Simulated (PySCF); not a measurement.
C4H16Ga2N2, neutral, multiplicity 1. Atoms are numbered in the order given.

```xyz
24

Ga     1.4628     0.0000     0.0882
Ga    -1.4628     0.0000     0.0882
N      0.0000     1.4192    -0.0501
C      0.0000     2.1219    -1.3416
C      0.0000     2.3851     1.0576
H     -0.8938     2.7628    -1.4480
H      0.8938     2.7628    -1.4480
H      0.0000     1.4019    -2.1719
H      0.8924     3.0362     1.0205
H     -0.8924     3.0362     1.0205
H      0.0000     1.8600     2.0225
H      2.0326     0.0000     1.5545
H      2.3225     0.0000    -1.2301
N      0.0000    -1.4192    -0.0501
C      0.0000    -2.3851     1.0576
C      0.0000    -2.1219    -1.3416
H     -0.8924    -3.0362     1.0205
H      0.8924    -3.0362     1.0205
H      0.0000    -1.8600     2.0225
H      0.8938    -2.7628    -1.4480
H     -0.8938    -2.7628    -1.4480
H      0.0000    -1.4019    -2.1719
H     -2.0326     0.0000     1.5545
H     -2.3225     0.0000    -1.2301
```
Charge 0, spin multiplicity 1.

The structure is a stationary point at B3LYP-D3(BJ)/def2-SVP. The isomer is the one that the SMILES or the coordinates give; other isomers of the formula were not compared.

All values below come from ωB97X/def2-SVP (PySCF).

ESP charges are fitted to the potential on shells at 1.4 to 2.0 van der Waals radii. Atomic charges (e):

```tsv
atom	IAO	meta-Löwdin	ESP fit
Ga1	0.48	___	0.26
Ga2	0.48	___	0.26
N3	-0.42	___	0.24
C4	-0.26	-0.17	-0.39
C5	-0.26	-0.17	-0.38
H6	0.12	0.09	0.11
H7	0.12	0.09	0.11
H8	0.13	0.10	0.11
H9	0.12	0.09	0.11
H10	0.12	0.09	0.11
H11	0.14	0.11	0.10
H12	-0.15	___	-0.19
H13	-0.15	___	-0.19
N14	-0.42	___	0.24
C15	-0.26	-0.17	-0.38
C16	-0.26	-0.17	-0.39
H17	0.12	0.09	0.11
H18	0.12	0.09	0.11
H19	0.14	0.11	0.10
H20	0.12	0.09	0.11
H21	0.12	0.09	0.11
H22	0.13	0.10	0.11
H23	-0.15	___	-0.19
H24	-0.15	___	-0.19
```

Fill in the missing entries. (The exact figures need the calculation; the answer reports its results.)


- Ga1, meta-Löwdin: 0.30
- Ga2, meta-Löwdin: 0.30
- N3, meta-Löwdin: -0.33
- H12, meta-Löwdin: -0.10
- H13, meta-Löwdin: -0.10
- N14, meta-Löwdin: -0.33
- H23, meta-Löwdin: -0.10
- H24, meta-Löwdin: -0.10
